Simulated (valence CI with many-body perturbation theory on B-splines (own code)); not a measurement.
**Db⁷³⁺: electric-dipole lines**

Computed by relativistic CI+MBPT: four valence electrons over a frozen Dirac-Fock core [Ar] 3d10, a basis of 11 s, 11 p, 10 d, 8 f, 5 g, 2 h functions for each j, with the one-electron correlation potential Σ1, the two-electron term Σ2, the three-electron term Σ3, Breit, model QED; selected CI, second order for the rest, scaled by the run's own slope (own B-spline code, finite nucleus).

The last digits are not significant, and no measured levels were compared; by estimate large intervals hold to a few tenths of a per cent, small ones and those within an open d or f shell to about a per cent. Among the levels kept, up to 610 cm⁻¹ of a level comes from second order outside the variational space, and about a tenth of that is noise between levels of different J, which matters for small intervals.

Lines 151 to 200 of 577 in falling wavelength, among levels below 18796 × 10³ cm⁻¹, chosen from the strongest by gf and those to the six lowest levels. Wavelengths and rates use the calculated energies. Electric multipoles are in the length gauge, E1 and E2 with the static RPA response of the core. Weak lines are less certain than strong ones. Lines between different terms over intervals too small for the method are left out, as are lines whose strength nearly cancels. Where a level lies close to another of its J and parity, the split of strength between their lines is uncertain. The highest levels of a list are the least certain.

Levels are named by their leading jj configuration (3d3/2^4 stands for four electrons in 3d with j = 3/2), which in mixed levels can hold well under half, so a name can repeat and another be missing. Letters in brackets count levels of one name in rising energy.

```csv
λ vac (nm),Upper,Lower,A (s⁻¹),S (a.u.)
3.612,(4s^2 4p3/2 4f7/2) J=4,(4s^2 4p3/2 4d5/2) J=4,1.84e+11,3.85e-02
3.600,(4s 4p1/2 4p3/2 4f7/2) J=5 [b],(4s 4p1/2 4p3/2 4d5/2) J=5,1.99e+11,5.03e-02
3.595,(4s^2 4p3/2 4f7/2) J=2,(4s^2 4p3/2 4d5/2) J=2,2.79e+11,3.19e-02
3.566,(4s 4p1/2 4p3/2 4f7/2) J=4 [d],(4s 4p1/2 4p3/2 4d5/2) J=3 [b],9.42e+10,1.90e-02
3.553,(4s 4p1/2 4p3/2 4f7/2) J=4 [a],(4s 4p1/2 4p3/2 4d5/2) J=4 [a],1.43e+11,2.85e-02
3.319,(4s 4p1/2 4d5/2^2) J=2 [a],(4s 4p1/2 4p3/2 4d5/2) J=1 [c],1.71e+11,1.55e-02
3.282,(4s 4p1/2 4p3/2 4d5/2) J=1 [a],(4s 4p1/2 4p3/2^2) J=1 [b],2.58e+11,1.35e-02
3.268,(4s 4p1/2 4d3/2 4d5/2) J=4 [b],(4s 4p1/2 4p3/2 4d3/2) J=3 [c],8.73e+10,1.35e-02
3.251,(4s 4p1/2 4d5/2^2) J=4 [a],(4s 4p1/2 4p3/2 4d5/2) J=3 [c],4.39e+11,6.70e-02
3.245,(4s 4p1/2 4d3/2 4d5/2) J=3 [d],(4s 4p1/2 4p3/2 4d3/2) J=2 [d],1.41e+11,1.67e-02
3.237,(4s 4p1/2 4d5/2^2) J=3 [a],(4s 4p1/2 4p3/2 4d5/2) J=2 [c],5.89e+11,6.91e-02
3.233,(4s 4p1/2 4d5/2^2) J=2 [a],(4s 4p1/2 4p3/2 4d5/2) J=1 [b],3.00e+11,2.50e-02
3.229,(4s 4p1/2 4d3/2 4d5/2) J=3 [b],(4s 4p1/2 4p3/2 4d3/2) J=3 [c],2.82e+11,3.28e-02
3.223,(4s 4p1/2 4d3/2 4d5/2) J=4 [b],(4s 4p1/2 4p3/2 4d3/2) J=3 [b],2.05e+11,3.04e-02
3.223,(4s 4p1/2 4d3/2 4d5/2) J=4 [a],(4s 4p1/2 4p3/2 4d3/2) J=4,1.26e+11,1.87e-02
3.215,(4s 4p1/2 4p3/2 4d5/2) J=2 [b],(4s 4p1/2 4p3/2^2) J=2 [b],5.12e+11,4.20e-02
3.213,(4s 4p1/2 4p3/2 4d5/2) J=2 [b],(4s 4p1/2 4p3/2^2) J=1 [a],1.60e+11,1.31e-02
3.195,(4s 4p1/2 4d5/2^2) J=3 [b],(4s 4p1/2 4p3/2 4d5/2) J=2 [d],2.38e+12,2.68e-01
3.194,(4s 4p1/2 4d5/2^2) J=1 [a],(4s 4p1/2 4p3/2 4d5/2) J=2 [d],4.35e+11,2.10e-02
3.191,(4s 4p1/2 4d5/2^2) J=4 [b],(4s 4p1/2 4p3/2 4d5/2) J=3 [d],2.25e+12,3.24e-01
3.186,(4s 4p1/2 4d5/2^2) J=2 [b],(4s 4p1/2 4p3/2 4d5/2) J=3 [d],3.93e+11,3.14e-02
3.184,(4s 4p1/2 4d5/2^2) J=5,(4s 4p1/2 4p3/2 4d5/2) J=4 [c],1.27e+12,2.22e-01
3.178,(4s 4p1/2 4d3/2 4d5/2) J=2 [e],(4s 4p1/2 4p3/2 4d3/2) J=2 [d],3.39e+11,2.68e-02
3.176,(4s 4p1/2 4p3/2 4d5/2) J=3 [d],(4s 4p1/2^2 4f5/2) J=2,1.04e+11,1.15e-02
3.175,(4s^2 4p3/2^2) J=2,(4s^2 4p1/2 4d3/2) J=2,5.67e+08,4.48e-05
3.172,(4s 4p1/2 4d5/2^2) J=3 [b],(4s 4p1/2 4p3/2 4d5/2) J=3 [d],3.08e+11,3.39e-02
3.171,(4s 4p1/2 4d5/2^2) J=2 [b],(4s 4p1/2 4p3/2 4d5/2) J=2 [c],6.74e+11,5.31e-02
3.163,(4s 4p1/2 4p3/2 4d5/2) J=1 [b],(4s 4p1/2 4p3/2^2) J=1 [b],3.11e+11,1.46e-02
3.159,(4s 4p1/2 4d3/2 4d5/2) J=2 [e],(4s 4p1/2 4p3/2 4d3/2) J=1 [d],1.75e+11,1.36e-02
3.158,(4s 4p1/2 4d5/2^2) J=4 [a],(4s 4p1/2 4p3/2 4d5/2) J=3 [b],6.39e+11,8.94e-02
3.158,(4s^2 4d3/2 4d5/2) J=3,(4s^2 4p3/2 4d3/2) J=3,4.17e+11,4.54e-02
3.158,(4s^2 4d5/2^2) J=2,(4s^2 4p3/2 4d5/2) J=1,1.09e+12,8.49e-02
3.157,(4s 4p1/2 4d5/2^2) J=3 [b],(4s 4p1/2 4p3/2 4d5/2) J=2 [c],1.25e+11,1.36e-02
3.154,(4s 4p1/2 4d5/2^2) J=2 [b],(4s 4p1/2 4p3/2 4d5/2) J=1 [c],3.78e+11,2.93e-02
3.146,(4s 4p1/2 4d3/2 4d5/2) J=3 [b],(4s 4p1/2 4p3/2 4d3/2) J=2 [b],2.83e+11,3.05e-02
3.144,(4s 4p1/2 4d5/2^2) J=1 [a],(4s 4p1/2 4p3/2 4d5/2) J=0,6.00e+11,2.76e-02
3.143,(4s 4p1/2 4d3/2 4d5/2) J=1 [c],(4s 4p1/2 4p3/2 4d3/2) J=0 [b],3.20e+11,1.47e-02
3.142,(4s^2 4d3/2 4d5/2) J=4,(4s^2 4p3/2 4d3/2) J=3,8.28e+10,1.14e-02
3.141,(4p1/2^2 4p3/2 4d5/2) J=2,(4p1/2^2 4p3/2^2) J=2,8.38e+11,6.41e-02
3.140,(4s 4p1/2 4d5/2^2) J=1 [a],(4s 4p1/2 4p3/2 4d5/2) J=1 [c],1.01e+12,4.61e-02
3.137,(4s^2 4d5/2^2) J=4,(4s^2 4p3/2 4d5/2) J=3,2.95e+12,4.05e-01
3.135,(4s 4p1/2 4p3/2 4d5/2) J=1 [a],(4s 4p1/2 4p3/2^2) J=0,5.17e+11,2.36e-02
3.134,(4s 4p1/2 4d3/2 4d5/2) J=5,(4s 4p1/2 4p3/2 4d3/2) J=4,2.20e+11,3.67e-02
3.133,(4s 4p1/2 4p3/2 4d5/2) J=3 [a],(4s 4p1/2 4p3/2^2) J=3,1.15e+11,1.23e-02
3.132,(4s 4p1/2 4d3/2 4d5/2) J=0,(4s 4p1/2 4p3/2 4d3/2) J=1 [c],8.09e+11,1.23e-02
3.131,(4s 4p1/2^2 4d5/2) J=2,(4s 4p1/2^2 4p3/2) J=1,1.22e+12,9.28e-02
3.130,(4s 4p3/2^3) J=1,(4s 4p1/2 4p3/2 4d3/2) J=1 [c],2.73e+11,1.24e-02
3.129,(4s 4p1/2 4d3/2 4d5/2) J=1 [b],(4s 4p1/2 4p3/2 4d3/2) J=1 [b],5.36e+11,2.43e-02
3.128,(4s 4p1/2 4d3/2 4d5/2) J=3 [a],(4s 4p1/2 4p3/2 4d3/2) J=3 [a],3.93e+11,4.16e-02
3.123,(4s 4p1/2 4d5/2^2) J=3 [a],(4s 4p1/2 4p3/2 4d5/2) J=4 [c],2.22e+11,2.34e-02
```

Timing: the run behind this took 2.5 min (wall time) on one thread of Arm Neoverse V1. The host was shared, so the time is rough.
